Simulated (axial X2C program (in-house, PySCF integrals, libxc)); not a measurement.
**RgS: from the spin-free to the two-component result**

Calculated with an axial X2C code built on PySCF integrals. Spin-free means the one-electron spin-free X2C Hamiltonian; two-component (2c) means X2C with spin–orbit coupling and atomic mean-field two-electron Coulomb and Gaunt terms, so the difference of the two also holds small scalar two-electron terms. Basis: Rg dyall-cv3z [14s16p12d8f4g], S dyall-av3z [9s8p3d2f] (cores contracted in-house); Gaussian nuclei, density fitting, unrestricted open shells. Masses: Rg 282 u (mass number), S 31.972 u.

Spin-free state: M_S = 1/2, Λ = 1 (beyond evenly filled blocks: π+α, π+β, π-α); fragments Rg + S.

| level | Re (Å) | ωe (cm⁻¹) | De (eV) | μ (D) |
| --- | --- | --- | --- | --- |
| PBE0 | 2.152 | 489.9 | 2.646 | -1.34 |
| B97-3 | 2.163 | 476.9 | 2.564 | -1.37 |

Dipoles are positive if S is the positive end.

Problem. Within this multiplet, which Ω should lie lowest by the rule for regular and inverted multiplets?

Solution. The open π shell holds three electrons, one hole, so the multiplet is inverted: Ω = Λ + 1/2 = 3/2. The PBE0 2c search agrees.

Two-component determinant lowest at the distance of the search:

Ω = 3/2 (⟨Sz⟩ = 0.62, ⟨Lz⟩ = 0.88 at PBE0); fragments Rg + S.

```tsv
level	Re (Å)	ωe (cm⁻¹)	De (eV)	μ (D)
PBE0	2.118	514.0	2.749	-0.70
B97-3	2.128	501.1	2.620	-0.85
```

Problem. From the two tables, how do the constants change at the PBE0 level (2c against spin-free)?

Solution. At the PBE0 level Re drops by 0.034 Å and ωe rises by 24.1 cm⁻¹; De is not compared, since the atomic limits differ or miss part of their spin–orbit lowering.

Occupations by symmetry block were frozen at the best pattern of an incomplete PBE0 search. De is counted from the lowest determinant-based energies of the atoms at the same level, without counterpoise correction. Density functionals use the spin component along the axis (collinear). A 2c atom that is not at its ground J level misses part of its spin–orbit lowering, and De is too large by that part (0.04 eV or less for light atoms). This holds for PBE0. The functionals have no current-density term, which raises determinants with orbital currents, atoms included. With several unpaired electrons one determinant need not be a pure state.

Run times: 4 timed runs behind this (inputs of 2 atoms) needed 13 to 28 s of wall time each, on one thread of Arm Neoverse V2. The hosts were shared with other jobs, which can slow a run.
